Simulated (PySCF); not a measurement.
Partial charges of Ge(SH)2Me2

Ge(SH)2Me2, C2H8GeS2.
Z-matrix (Å and degrees, PBE0-D3(BJ)/def2-SVP geometry), rows numbered from 1:
```
Ge
S   1  2.2366
H   2  1.3507  1   94.10
S   1  2.2369  2  110.20  3   -55.47
H   4  1.3500  1   94.49  2   -54.78
C   1  1.9447  2  105.36  3  -175.75
H   6  1.0999  1  110.11  2   -65.83
H   6  1.0995  1  109.27  2   174.19
H   6  1.0989  1  110.36  2    54.49
C   1  1.9444  2  111.51  3    60.51
H  10  1.0992  1  110.06  2   -62.24
H  10  1.1000  1  110.23  2   177.63
H  10  1.0993  1  109.71  2    57.45
```

Density: PBE0/pcSseg-1 (pcSseg-2 on Ge) (PySCF); schemes: Mulliken, IAO, Hirshfeld and ESP-fitted. Isolated species at its PBE0-D3(BJ)/def2-SVP geometry (one conformer only). The calculation is non-relativistic, for germanium too.

Problem. Atoms with like bonding are taken together and averaged. At which atom do the 4 schemes differ most?

Solution. At Ge1: from -0.061 (Mulliken) to +0.846 e (IAO), 0.907 e apart.

Problem. For which atoms does the sign change between the 4 schemes (beyond +0.03 e in one, beyond −0.03 e in another)?

Solution. Ge1. Atomic charges aren't observables, and each scheme defines them in its own way.

Problem. Tabulate the Mulliken, IAO, Hirshfeld and ESP-fitted charges.

Solution. In e; atoms taken as equivalent share a row and are averaged (×n: the atom named and its like, n in all):

```
   atom                      environment  Mulliken     IAO  Hirshfeld  ESP-fitted
    Ge1  germanium bonded to 2 C and 2 S    -0.061  +0.846     +0.364      +0.502
  S2/S4        sulfur bonded to Ge and H    -0.205  -0.329     -0.168      -0.372
  H3/H5                   hydrogen on S2    +0.152  +0.107     +0.053      +0.177
 C6/C10      carbon bonded to Ge and 3 H    -0.366  -0.682     -0.206      -0.486
H7 (×6)                   hydrogen on C6    +0.150  +0.161     +0.046      +0.143
```

Mean size of the charges over all atoms: IAO 0.311 e, ESP-fitted 0.264 e, Mulliken 0.185 e, Hirshfeld 0.115 e. Each set sums to the total charge, 0, to within 0.001 e. The Mulliken scheme gives each basis function's population to the atom it is centred on and halves the overlap population of two atoms between them. The Hirshfeld scheme divides the density at each point in proportion to the densities of the neutral, spherically averaged free atoms.

Some averages cover members that differ in this geometry: H7 (×6), ESP-fitted +0.106 to +0.179; C6/C10, ESP-fitted -0.513 to -0.459 e.

Problem. How many electrons does the Hirshfeld scheme count on C6?

Solution. Its own charge is -0.205 e, so Z − q = 6.205.

Problem. How closely do the schemes follow one another over all atoms?

Solution. Correlation coefficient and root-mean-square difference: IAO with Hirshfeld 0.98, 0.252 e; IAO with ESP-fitted 0.97, 0.129 e; Hirshfeld with ESP-fitted 0.96, 0.165 e; Mulliken with ESP-fitted 0.83, 0.177 e; Mulliken with IAO 0.73, 0.285 e; Mulliken with Hirshfeld 0.64, 0.156 e.

These values come from a run that also computed NMR shieldings. The run took 83 s (grids of density and orbitals included) on Intel Xeon at 2.50 GHz, one thread (shared host), and the process peaked at 1.0 GiB of memory.
